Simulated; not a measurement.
Series [AlX4]-: PBE0-D4/def2-TZVPD single points on relaxed structures, gas phase. A dash marks a value that wasn't run or was left out as unsound. The structures are stationary points that may keep the symmetry of their start. Remarks come from the PBE and PBE0 runs and from stability tests at other levels; not every state was tested. HOMO above LUMO (over both spins in singlets and doublets, within one spin in higher multiplets; at PBE or PBE0), or a gap under 0.15 eV within one spin, warns that the state may not be the lowest or that an electron is smeared out.

```json
{"species": "[AlF4]- (AlF4⁻)", "atoms": "5", "state": "singlet", "geometry": "r2SCAN-D4/def2-SVPD", "HOMO (eV)": "-5.46", "vertical IE (eV)": "7.79", "point group (within 0.1 Å)": "Td", "remarks": "gap within one spin near zero at PBE or PBE0 (neutral doublet)"}
{"species": "[Al(CN)4]- (AlC4N4⁻)", "atoms": "9", "state": "singlet", "geometry": "r2SCAN-D4/def2-SVPD", "HOMO (eV)": "-6.31", "vertical IE (eV)": "–", "point group (within 0.1 Å)": "Td", "remarks": "gap within one spin near zero at PBE or PBE0 (neutral doublet)"}
{"species": "[Al(OH)4]- (AlO4H4⁻)", "atoms": "9", "state": "singlet", "geometry": "r2SCAN-D4/def2-SVPD", "HOMO (eV)": "-3.05", "vertical IE (eV)": "5.02", "point group (within 0.1 Å)": "–", "remarks": "gap within one spin near zero at PBE or PBE0 (neutral doublet)"}
{"species": "[Al(CCH)4]- (C8H4Al⁻)", "atoms": "13", "state": "singlet", "geometry": "PBE-D4/def2-SVPD", "HOMO (eV)": "-3.69", "vertical IE (eV)": "5.20", "point group (within 0.1 Å)": "Td", "remarks": "gap within one spin near zero at PBE or PBE0 (neutral doublet)"}
```

Estimate the rows for [AlCl4]- (AlCl4⁻) (singlet, r2SCAN-D4/def2-SVPD geometry); [AlH4]- (AlH4⁻) (singlet, r2SCAN-D4/def2-TZVPD geometry).


| species | atoms | state | geometry | HOMO (eV) | vertical IE (eV) | point group (within 0.1 Å) | remarks |
| --- | --- | --- | --- | --- | --- | --- | --- |
| [AlCl4]- (AlCl4⁻) | 5 | singlet | r2SCAN-D4/def2-SVPD | -4.48 | 6.27 | Td | gap within one spin near zero at PBE or PBE0 (neutral doublet) |
| [AlH4]- (AlH4⁻) | 5 | singlet | r2SCAN-D4/def2-TZVPD | -2.33 | 4.48 | Td | gap within one spin near zero at PBE or PBE0 (neutral doublet) |

The vertical IE (eV) runs from 4.48 ([AlH4]-) to 7.79 ([AlF4]-).

Wall times, where recorded: r2SCAN-D4/def2-TZVPD relaxation (5 atoms), 2.3 s; PBE-D4/def2-SVPD relaxation (13 atoms), 7.5 s; PBE0-D4/def2-TZVPD single point (16 runs, 5 to 13 atoms), 0.45 s to 4.5 min each; r2SCAN-D4/def2-SVPD relaxation (4 runs, 5 to 9 atoms), 3.9 to 23 s each. They ran on 4 threads of various Arm Neoverse processors. Launch command of the longest: `dft run in.yaml --threads 4 --pin off --events-out ev --progress --plain --max-ram 4787MiB`. This isn't a like-for-like benchmark. The hosts were shared, so the times are rough. The program was a development build.
